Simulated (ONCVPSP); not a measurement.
**Pseudopotential generation for Mg: ONCV, PBE, scalar-relativistic.**

ONCVPSP 4.0.1 input, shortened (lines: element, Z, core and valence counts, functional; n l f; lmax; l rc ep ncon nbas qcut; lloc lpopt rc5 dvloc0; l nproj debl; icmod fcfact rcfact), PBE, scalar-relativistic:

```
  Mg 12.00    2    1        4      upf
    1    0    2.00
    2    0    2.00
    2    1    6.00
    2
    0    0.95    0.10    5    9    5.90
    1    0.75    0.00    3    7   21.50
    2    0.85    0.39    5    8    9.50
    4    5    0.70    6.00
    0    2    2.00
    1    2    3.60
    2    2    3.40
    3    1.75    1.15
```

(1) Is a potential produced?

Answers

(1) No. ONCVPSP 4.0.1 stopped with "ERROR pspot: first pseudo wave function has node, program will stop": the optimised pseudo-wave of the first projector has a node, so the radial equation cannot be inverted for a potential. It happened in the s channel.

Timing: the ONCVPSP run behind this lasted 0.48 s of wall time on one thread (processor not recorded).
